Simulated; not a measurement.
The numbers below are computed, except where a source is named.
Species: At11+. Configuration: [Kr] 4d10 4f14 5s1 5p6 5d7 (not the ground configuration).

Code: a radial shooting solver on a logarithmic mesh with Libxc functionals. Model: scalar-relativistic Kohn-Sham, r2SCAN, spin-polarised, spherical densities, finite nucleus; open shells are filled with parallel spins first (spin-orbit coupling, left out, can overturn this in heavy ions); meta-GGA in the generalised Kohn-Sham scheme; Fermi nuclear charge, rms radius 5.5391 fm.

Energy parts (eV):
| part | energy |
|---|---|
| total | -621011.32 |
| kinetic | 709109.61 |
| electron-nucleus | -1541843.35 |
| Hartree | 222738.08 |
| exchange-correlation | -11015.67 |

Orbitals (lengths in bohr, moments of r in powers of bohr; r(max) is where P^2 peaks):
orbital	occ.	eigenvalue (eV)	<r>	<r^4>	r(max)
1s up	1	-96165.36	0.01529	2.957e-07	0.009300
1s down	1	-96165.09	0.01529	2.957e-07	0.009300
2s up	1	-17623.39	0.06430	0.00004199	0.05431
2s down	1	-17622.45	0.06430	0.00004198	0.05431
2p up	3	-15019.21	0.05883	0.00003573	0.04555
2p down	3	-15018.41	0.05883	0.00003573	0.04555
3s up	1	-4455.439	0.1658	0.001492	0.1531
3s down	1	-4455.127	0.1657	0.001492	0.1531
3p up	3	-3713.585	0.1684	0.001696	0.1540
3p down	3	-3713.201	0.1684	0.001696	0.1540
3d up	5	-2989.183	0.1528	0.001306	0.1258
3d down	5	-2988.486	0.1528	0.001306	0.1258
4s up	1	-1200.091	0.3628	0.03162	0.3432
4s down	1	-1199.051	0.3629	0.03160	0.3433
4p up	3	-955.8275	0.3875	0.04264	0.3631
4p down	3	-954.8698	0.3874	0.04249	0.3632
4d up	5	-682.2874	0.4053	0.05578	0.3679
4d down	5	-681.1144	0.4049	0.05533	0.3680
4f up	7	-383.5077	0.4149	0.07704	0.3276
4f down	7	-382.1169	0.4136	0.07543	0.3276
5s up	1	-370.4546	0.7746	0.6245	0.7315
5s down	0	-364.5817	0.7734	0.6230	0.7293
5p up	3	-296.9523	0.8604	0.9645	0.8064
5p down	3	-291.0131	0.8611	0.9717	0.8053
5d up	5	-210.6563	0.9965	1.807	0.9172
5d down	2	-205.2385	1.002	1.861	0.9178

The highest occupied level is 5d down at -205.24 eV. The configuration is held as typed, so some empty levels lie below it. Spin moment in Bohr magnetons: 4. The spin density at the nucleus is 3322 e/bohr^3 (1s 14, 2s -6, 3s 7, 4s 23, 5s 3283). The density falls to 0.001 e/bohr^3 at r = 2.27 bohr. Summed over all electrons, <r^2> = 20.11 bohr^2, which gives a Langevin (diamagnetic) susceptibility term of -15.9 x 10^-6 cm^3/mol.

Run time: the calculation behind this needed 0.21 s of wall time on one thread (processor not recorded).
